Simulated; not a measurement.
Bk XCII, configuration [He] 2s2 2p2 (the NIST ground configuration).

Method: scalar-relativistic Kohn-Sham, r2SCAN, spin-polarised, spherical densities, finite nucleus; open shells are filled with parallel spins first (spin-orbit coupling, left out, can overturn this in heavy ions); meta-GGA in the generalised Kohn-Sham scheme; Fermi nuclear charge, rms radius 5.82 fm (estimated from 0.836 A^(1/3) + 0.57 fm); computed with a radial shooting solver on a logarithmic mesh with Libxc functionals.

Energy parts (hartree):
| part | energy |
|---|---|
| total | -16017.1828 |
| kinetic | 21445.2327 |
| electron-nucleus | -37834.3193 |
| Hartree | 504.0480 |
| exchange-correlation | -132.1441 |

Orbitals (lengths in bohr, moments of r in powers of bohr; <r^-3> diverges for s and p1/2):
orbital  occ.  eigenvalue (hartree)       <r^4>  <r^-3>  <1/r>
1s up       1             -5303.078   1.452e-07       -  135.5
1s down     1             -5300.286   1.449e-07       -  135.6
2s up       1             -1325.008  0.00001723       -  32.94
2s down     1             -1320.208  0.00001734       -  32.87
2p up       2             -1156.272  0.00001569   64510  26.70
2p down     0             -1150.850  0.00001584   64300  26.65
3s up       0             -551.3550   0.0004450       -  13.32
3s down     0             -547.9864   0.0004414       -  13.40
3p up       0             -502.1283   0.0004894   20150  11.53
3p down     0             -498.3701   0.0004859   20450  11.60

The highest occupied level is 2p up at -31464 eV. Spin moment in Bohr magnetons: 2. For comparison, the ionisation energy in NIST's Atomic Spectra Database is 35500 eV (theoretical). In exact Kohn-Sham theory the highest level is minus the ionisation energy, but local and semilocal functionals leave it too shallow, through self-interaction and a potential that decays too fast; potentials with the right tail come closer. The electron density at the nucleus is 1.02e+07 e/bohr^3 (large components only).

Time and hardware: the calculation behind this took 0.1 s on one thread (processor not recorded).
